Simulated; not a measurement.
Results of a calculation; reference values are marked as such.
All-electron atom: the astatine ion At2+ in [Hg] 6p3.

Code: a radial shooting solver on a logarithmic mesh with Libxc functionals. Model: scalar-relativistic Kohn-Sham, PBE, spin-polarised, spherical densities, point nucleus; open shells are filled with parallel spins first (spin-orbit coupling, left out, can overturn this in heavy ions).

Energy parts (eV):
part                       energy
total                  -622240.56
kinetic                 711395.31
electron-nucleus      -1558112.05
Hartree                 235649.45
exchange-correlation    -11173.26

Orbitals (lengths in bohr, moments of r in powers of bohr; r(90%) holds 90 % of the orbital's charge):
[
 {"orbital": "1s up", "occ.": "1", "eigenvalue (eV)": "-95964.10", "<r>": "0.01528", "<1/r>": "107.4", "r(90%)": "0.0281"},
 {"orbital": "1s down", "occ.": "1", "eigenvalue (eV)": "-95964.03", "<r>": "0.01528", "<1/r>": "107.4", "r(90%)": "0.0281"},
 {"orbital": "2s up", "occ.": "1", "eigenvalue (eV)": "-17412.66", "<r>": "0.06428", "<1/r>": "25.25", "r(90%)": "0.100"},
 {"orbital": "2s down", "occ.": "1", "eigenvalue (eV)": "-17412.64", "<r>": "0.06428", "<1/r>": "25.25", "r(90%)": "0.100"},
 {"orbital": "2p up", "occ.": "3", "eigenvalue (eV)": "-14806.63", "<r>": "0.05883", "<1/r>": "21.86", "r(90%)": "0.0961"},
 {"orbital": "2p down", "occ.": "3", "eigenvalue (eV)": "-14806.58", "<r>": "0.05883", "<1/r>": "21.86", "r(90%)": "0.0961"},
 {"orbital": "3s up", "occ.": "1", "eigenvalue (eV)": "-4262.935", "<r>": "0.1659", "<1/r>": "9.347", "r(90%)": "0.243"},
 {"orbital": "3s down", "occ.": "1", "eigenvalue (eV)": "-4262.896", "<r>": "0.1659", "<1/r>": "9.346", "r(90%)": "0.243"},
 {"orbital": "3p up", "occ.": "3", "eigenvalue (eV)": "-3523.879", "<r>": "0.1685", "<1/r>": "8.373", "r(90%)": "0.252"},
 {"orbital": "3p down", "occ.": "3", "eigenvalue (eV)": "-3523.835", "<r>": "0.1685", "<1/r>": "8.373", "r(90%)": "0.252"},
 {"orbital": "3d up", "occ.": "5", "eigenvalue (eV)": "-2806.099", "<r>": "0.1528", "<1/r>": "7.833", "r(90%)": "0.237"},
 {"orbital": "3d down", "occ.": "5", "eigenvalue (eV)": "-2806.058", "<r>": "0.1528", "<1/r>": "7.833", "r(90%)": "0.237"},
 {"orbital": "4s up", "occ.": "1", "eigenvalue (eV)": "-1018.677", "<r>": "0.3632", "<1/r>": "4.043", "r(90%)": "0.520"},
 {"orbital": "4s down", "occ.": "1", "eigenvalue (eV)": "-1018.611", "<r>": "0.3632", "<1/r>": "4.043", "r(90%)": "0.520"},
 {"orbital": "4p up", "occ.": "3", "eigenvalue (eV)": "-776.7369", "<r>": "0.3884", "<1/r>": "3.612", "r(90%)": "0.562"},
 {"orbital": "4p down", "occ.": "3", "eigenvalue (eV)": "-776.6666", "<r>": "0.3884", "<1/r>": "3.612", "r(90%)": "0.562"},
 {"orbital": "4d up", "occ.": "5", "eigenvalue (eV)": "-507.8083", "<r>": "0.4064", "<1/r>": "3.255", "r(90%)": "0.603"},
 {"orbital": "4d down", "occ.": "5", "eigenvalue (eV)": "-507.7290", "<r>": "0.4064", "<1/r>": "3.255", "r(90%)": "0.603"},
 {"orbital": "4f up", "occ.": "7", "eigenvalue (eV)": "-213.6126", "<r>": "0.4177", "<1/r>": "2.883", "r(90%)": "0.657"},
 {"orbital": "4f down", "occ.": "7", "eigenvalue (eV)": "-213.5237", "<r>": "0.4177", "<1/r>": "2.883", "r(90%)": "0.657"},
 {"orbital": "5s up", "occ.": "1", "eigenvalue (eV)": "-205.6284", "<r>": "0.7884", "<1/r>": "1.742", "r(90%)": "1.12"},
 {"orbital": "5s down", "occ.": "1", "eigenvalue (eV)": "-205.4359", "<r>": "0.7884", "<1/r>": "1.742", "r(90%)": "1.12"},
 {"orbital": "5p up", "occ.": "3", "eigenvalue (eV)": "-135.9113", "<r>": "0.8951", "<1/r>": "1.498", "r(90%)": "1.28"},
 {"orbital": "5p down", "occ.": "3", "eigenvalue (eV)": "-135.7169", "<r>": "0.8942", "<1/r>": "1.499", "r(90%)": "1.28"},
 {"orbital": "5d up", "occ.": "5", "eigenvalue (eV)": "-58.7188", "<r>": "1.122", "<1/r>": "1.170", "r(90%)": "1.67"},
 {"orbital": "5d down", "occ.": "5", "eigenvalue (eV)": "-58.2665", "<r>": "1.113", "<1/r>": "1.178", "r(90%)": "1.65"},
 {"orbital": "6s up", "occ.": "1", "eigenvalue (eV)": "-38.0636", "<r>": "1.892", "<1/r>": "0.6802", "r(90%)": "2.70"},
 {"orbital": "6s down", "occ.": "1", "eigenvalue (eV)": "-35.9841", "<r>": "1.874", "<1/r>": "0.6906", "r(90%)": "2.69"},
 {"orbital": "6p up", "occ.": "3", "eigenvalue (eV)": "-24.0136", "<r>": "2.343", "<1/r>": "0.5395", "r(90%)": "3.38"},
 {"orbital": "6p down", "occ.": "0", "eigenvalue (eV)": "-21.6464", "<r>": "2.359", "<1/r>": "0.5386", "r(90%)": "3.43"},
 {"orbital": "6d up", "occ.": "0", "eigenvalue (eV)": "-10.6943", "<r>": "3.582", "<1/r>": "0.3496", "r(90%)": "5.27"},
 {"orbital": "7s up", "occ.": "0", "eigenvalue (eV)": "-11.5166", "<r>": "4.299", "<1/r>": "0.2954", "r(90%)": "6.06"}
]

The highest occupied level is 6p up at -24.014 eV. The density falls to 0.001 e/bohr^3 at r = 4.01 bohr. Summed over all electrons, <r^2> = 54.21 bohr^2, which gives a Langevin (diamagnetic) susceptibility term of -42.9 x 10^-6 cm^3/mol.

Timing: the calculation behind this took 0.32 s on one thread (processor not recorded).
